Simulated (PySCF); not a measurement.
The same groups moved round the core (propene hydroxy+silyl). All species are isolated molecules in the gas phase. One relaxed conformer stands for each flexible species; it need not be the lowest. Strings in code marks are SMILES.

The brightest of the four lowest singlets (TDA) from two functionals at the same geometries (PBE0-D3(BJ)/def2-TZVP), both in PySCF: PBE-D3(BJ)/def2-TZVP and ωB97X-D3(BJ)/def2-TZVP. Excitations are Tamm–Dancoff values on a coarser integration grid. The basis has no diffuse functions, so Rydberg states are missing or too high.

| species | PBE-D3(BJ)/def2-TZVP (eV) | ωB97X-D3(BJ)/def2-TZVP (eV) |
|---|---|---|
| `C=C[C@@H](O)[SiH3]` (C–C–C–Si torsion 120°, Si–C–O–H torsion -66°) | 5.39 | 7.95 |
| `C/C(O)=C/[SiH3]` (C–C–O–H torsion 180°) | 6.21 | 6.79 |
| `[SiH3]/C(=C/C)O` (Si–C–O–H torsion 180°) | 6.26 | 7.00 |
| `[SiH3]C/C=C/O` (H–O–C–C torsion -1°, C–C–C–Si torsion -111°) | 5.98 | 6.96 |
| `OC/C=C/[SiH3]` (H–O–C–C torsion 58°, O–C–C–C torsion -126°) | 6.66 | 7.31 |
| `OC/C=C\[SiH3]` (H–O–C–C torsion 73°, O–C–C–C torsion 8°) | 6.14 | 7.09 |

Over these rows, drawn at random from the members with no instability flagged (it was tested for open shells, ions and some series alone), PBE minus ωB97X-D3(BJ): mean -1.08 eV, from -2.56 eV to -0.58 eV.
